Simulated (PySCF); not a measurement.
Isomers of C6H13NSi, mass 127.082 u with the commonest isotopes. Method used: PBE0/pcSseg-1 in PySCF (dipole) on a GFN2-xTB geometry, gas phase. One conformer each, none proved a minimum here; rigid rotors.

Task: Order these by dipole moment, smallest first.
A. `[CH3:1][C:2]1=[CH:3][C@@H:4]([CH3:5])[SiH2:6][NH:7][CH2:8]1` with C2–C3–C4–C5 -154°, C3–C4–Si6–N7 43°, C4–Si6–N7–C8 -43°, Si6–N7–C8–C2 22°
B. `[CH2:1]=[N:2][C@@:3]1([SiH3:4])[CH2:5][C@@H:6]1[CH2:7][CH3:8]` with C1–N2–C3–Si4 -120°, C5–C6–C7–C8 87°
C. `[CH:1]#[C:2][CH2:3][C@H:4]([CH2:5][CH3:6])[NH:7][SiH3:8]` with C2–C3–C4–C5 -65°, C3–C4–C5–C6 172°, C3–C4–N7–Si8 -87°

Result: C (0.82 D), A (1.09 D), B (1.50 D).

Task: Order these by rotational constant B, smallest first.
A. `[CH3:1][C:2]1=[CH:3][SiH2:4][C@@H:5]([CH3:6])[NH:7][CH2:8]1` with C2–C3–Si4–C5 3°, C3–Si4–C5–C6 -156°, Si4–C5–N7–C8 63°, C5–N7–C8–C2 -61°
B. `[CH:1]#[C:2][CH2:3][C@H:4]([CH2:5][CH3:6])[NH:7][SiH3:8]` with C2–C3–C4–C5 -65°, C3–C4–C5–C6 172°, C3–C4–N7–Si8 -87°
C. `[CH3:1][C:2]1=[CH:3][C@@H:4]([CH3:5])[SiH2:6][NH:7][CH2:8]1` with C2–C3–C4–C5 -154°, C3–C4–Si6–N7 43°, C4–Si6–N7–C8 -43°, Si6–N7–C8–C2 22°
D. `[CH2:1]=[N:2][C@@:3]1([SiH3:4])[CH2:5][C@@H:6]1[CH2:7][CH3:8]` with C1–N2–C3–Si4 -120°, C5–C6–C7–C8 87°

Result: B (1022 MHz), D (1168 MHz), A (1244 MHz), C (1498 MHz).

Task: Order these by out-of-plane moment Σ m c² = (Ia + Ib − Ic)/2, smallest first.
A. `[CH3:1][C:2]1=[CH:3][SiH2:4][C@@H:5]([CH3:6])[NH:7][CH2:8]1` with C2–C3–Si4–C5 3°, C3–Si4–C5–C6 -156°, Si4–C5–N7–C8 63°, C5–N7–C8–C2 -61°
B. `[CH2:1]=[CH:2][CH2:3][C@H:4]([CH3:5])[SiH2:6][N:7]=[CH2:8]` with C1–C2–C3–C4 -120°, C2–C3–C4–C5 -177°, C3–C4–Si6–N7 -85°, C4–Si6–N7–C8 118°
C. `[CH3:1][C:2]1=[CH:3][C@@H:4]([CH3:5])[SiH2:6][NH:7][CH2:8]1` with C2–C3–C4–C5 -154°, C3–C4–Si6–N7 43°, C4–Si6–N7–C8 -43°, Si6–N7–C8–C2 22°
D. `[CH:1]#[C:2][CH2:3][C@H:4]([CH2:5][CH3:6])[NH:7][SiH3:8]` with C2–C3–C4–C5 -65°, C3–C4–C5–C6 172°, C3–C4–N7–Si8 -87°
E. `[CH2:1]=[N:2][C@@:3]1([SiH3:4])[CH2:5][C@@H:6]1[CH2:7][CH3:8]` with C1–N2–C3–Si4 -120°, C5–C6–C7–C8 87°

Result: A (14.78 u·Å²), C (16.47 u·Å²), D (30.15 u·Å²), B (33.00 u·Å²), E (39.85 u·Å²).

```
                     SMILES  point group  Ia (u·Å²)  Ib (u·Å²)  Ic (u·Å²)      κ  μa (D)  μb (D)  μc (D)
    CC1=C[C@@H](C)[SiH2]NC1           C1     215.62     337.44     520.13  -0.23    0.99    0.44    0.07
C=N[C@@]1([SiH3])C[C@@H]1CC           C1     212.28     432.61     565.19  -0.63    0.51    0.87    1.11
       C#CC[C@H](CC)N[SiH3]           C1     243.69     494.44     677.84  -0.58    0.02    0.27    0.77
    CC1=C[SiH2][C@@H](C)NC1           C1     166.35     406.17     542.96  -0.70    1.04    0.09    0.06
      C=CC[C@H](C)[SiH2]N=C           C1     271.11     338.33     543.44   0.21    0.44    0.80    0.42
```

Time and hardware: 5 timed runs behind this (PBE0/pcSseg-1 NMR shielding; inputs of 21 atoms) took 40 to 75 s of wall time each (median 73 s), on one thread of various Arm Neoverse processors. The hosts were shared with other jobs.
